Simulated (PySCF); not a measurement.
Part of a log for `N#Cc1nc(Cl)co1`: ground state, then the species with a core hole.

Method used: delta-SCF UKS SCAN, pcX-2 on the ionised atom, pcseg-1 elsewhere, spin-free X2C in PySCF 2.14.0. Atoms in this output count from 0. The cycles run on a coarse integration grid; for E(ground) and E(ion) the exchange–correlation energy is redone on a finer one, so they differ from the last cycle, and only they enter the binding energy.

Coordinates (Å, GFN2-xTB):
```
N      3.372706    -0.375563     0.237793
C      2.236992    -0.257146     0.162263
C      0.837312    -0.111958     0.069646
N     -0.047699    -0.925035     0.578207
C     -1.245681    -0.390276     0.240794
Cl    -2.713833    -1.100269     0.682650
C     -1.031934     0.759876    -0.480245
O      0.291794     0.930854    -0.585195
H     -1.686097     1.475511    -0.931093
```

```
ground state, core basis on atom 5 (Cl), 163 functions
  cycle   1  E = -799.33717503  |g| = 4.86e-01
  cycle   2  E = -799.33729227  |g| = 5.08e-02
  cycle   3  E = -799.33695198  |g| = 5.33e-02
  cycle   4  E = -799.33741040  |g| = 2.33e-02
  cycle   5  E = -799.33754634  |g| = 5.93e-03
  cycle   6  E = -799.33755565  |g| = 2.55e-03
  cycle   7  E = -799.33755717  |g| = 7.90e-04
  cycle   8  E = -799.33755628  |g| = 1.44e-04
  E(ground) = -799.34257610 Eh
hole in Cl 2p of atom 5
  cycle   1  E = -791.22797439  |g| = 1.70e+00
  cycle   2  E = -789.47253433  |g| = 1.88e+00
  cycle   3  E = -790.28758417  |g| = 1.44e+00
  cycle   4  E = -791.57716046  |g| = 4.35e-01
  ...
  cycle  11  E = -791.68714827  |g| = 7.70e-04
  cycle  12  E = -791.68714931  |g| = 6.31e-04
  cycle  13  E = -791.68714867  |g| = 1.49e-04
  E(ion) = -791.69944611 Eh   <S^2> = 0.7515   hole on atom = 1.001
```

Question: What energy does this spin-free Cl 2p hole on atom 5 cost, and which doublet follows from it?

Answer: (-791.699446 − (-799.342576)) Eh × 27.2114 eV/Eh = 207.98 eV. With the spin–orbit matrix of the shell the program then gives 2p3/2 = 207.37 eV and 2p1/2 = 209.03 eV; their weighted mean, 207.92 eV, differs from that hole by -0.06 eV, as the three ground-state 2p orbitals of the atom aren't degenerate.

Geometry: GFN2-xTB; no solvent, vibrations or thermal averaging.

Hardware: one thread, Arm Neoverse N1, on a shared host. Cost: 2.1 min of wall time.
Labels such as C1 count atoms from 1, the log's own numbers from 0.
